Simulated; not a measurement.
System: CH4BO3, net charge 0, doublet state. It need not be the lowest isomer of its formula. 
Geometry from a B3LYP-D3(BJ)/def2-TZVP optimisation:
```xyz
9

C      1.7650    -0.5270    -0.6187
O      0.4774    -0.8279    -0.3128
B     -0.4325     0.0936     0.1369
O     -0.0279     1.3930     0.3167
O     -1.6900    -0.3949     0.3692
H      2.3819    -1.3713    -0.8771
H      2.1454     0.4587    -0.4001
H     -0.6951     2.0052     0.6341
H     -2.3350     0.2409     0.6861
```
Charge 0, spin multiplicity 2.

Property: atomisation energy (electronic, to ground-state atoms), in kcal/mol. Valence correlation only, unless marked. UHF or UKS for open shells. Spin-orbit coupling is left out. Non-relativistic. The coupled-cluster limit lacks core correlation, which all-electron functionals hold. Basis-set limits of correlation are two-point, X^-3; Hartree-Fock from the larger set.

```csv
level,program,atomisation energy (kcal/mol)
PBE-D4/def2-TZVPD,unnamed code + dftd4,930.5
B3LYP/def2-TZVPD,unnamed code,899.0
PBE0/6-31G*,unnamed code,894.9
wB97M-V/def2-TZVPD,unnamed code,907.3
wB97X-V/def2-TZVPD,unnamed code,903.1
B2PLYP-D3(BJ)/def2-TZVPD,unnamed code + dftd3,898.0
RPA@PBE/cc-pVQZ,unnamed code,848.3
```

Q: Estimate the value at CCSD(T)/CBS(cc-pVTZ,cc-pVQZ) as computed with an electronic-structure code.

A: 904.6 kcal/mol, so RPA@PBE/cc-pVQZ differs from it by -56.3 kcal/mol.
